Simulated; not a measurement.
Fr46+, 41 electrons, occupied as [Kr] 4d5. Method: non-relativistic Kohn-Sham, LB94 model potential, spin-polarised, spherical densities, point nucleus; open shells are filled with parallel spins first (spin-orbit coupling, left out, can overturn this in heavy ions); relativity is left out, which matters for an element this heavy; computed with a radial shooting solver on a logarithmic mesh with Libxc functionals.

Normalised radial functions P(r) = r R(r), r in bohr:

r         4p down
0.00134    0.0066
0.001511   0.0083
0.001703   0.0105
0.001921   0.0132
0.002165   0.0167
0.002442   0.0209
0.002753   0.0262
0.003104   0.0328
0.0035     0.0410
0.003946   0.0511
0.004449   0.0636
0.005016   0.0788
0.005656   0.0974
0.006377   0.1199
0.00719    0.1470
0.008106   0.1793
0.00914    0.2175
0.01031    0.2623
0.01162    0.3140
0.0131     0.3729
0.01477    0.4387
0.01665    0.5105
0.01878    0.5865
0.02117    0.6640
0.02387    0.7388
0.02691    0.8050
0.03035    0.8553
0.03421    0.8805
0.03858    0.8704
0.04349    0.8145
0.04904    0.7034
0.05529    0.5305
0.06234    0.2950
0.07029    0.0044
0.07925   -0.3231
0.08936   -0.6574
0.1007    -0.9568
0.1136    -1.1724
0.1281    -1.2544
0.1444    -1.1626
0.1628    -0.8779
0.1836    -0.4131
0.207      0.1809
0.2334     0.8190
0.2631     1.3964
0.2967     1.8147
0.3345     2.0078
0.3771     1.9592
0.4252     1.7067
0.4794     1.3298
0.5406     0.9232
0.6095     0.5665
0.6872     0.3040
0.7748     0.1408
0.8736     0.0554
0.985      0.0181
1.111      0.0049

4p down: eigenvalue -2652.3 eV, 2 radial nodes at r = 0.0704, 0.200 bohr, <r> = 0.353 bohr, 90 % of the charge inside 0.502 bohr.

Timing: the calculation behind this took 0.23 s of wall time on one thread (processor not recorded).
